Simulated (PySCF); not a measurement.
titanium atom (Ti), triplet.

The PySCF input:
```python
from pyscf import gto, scf, dft

mol = gto.M(
    atom='''
Ti    0.00000000    0.00000000    0.00000000
''',
    basis='sto-3g',
    spin=2,
    verbose=4,
)

mf = dft.UKS(mol)
mf.xc = 'bhandhlyp'
mf.kernel()
```

**Question.** Give the <S^2> at the level BHANDHLYP/STO-3G (PySCF).

**Answer.** 2.000

**Question.** What total energy does BHANDHLYP/STO-3G give?

**Answer.** -840.4464 Eh

**Question.** What is the computed HOMO energy (BHANDHLYP/STO-3G)?

**Answer.** -1.01 eV

**Question.** Predict the number of basis functions from BHANDHLYP/STO-3G.

**Answer.** 18

These values belong to the state on which the SCF converged, which isn't shown to be the lowest.
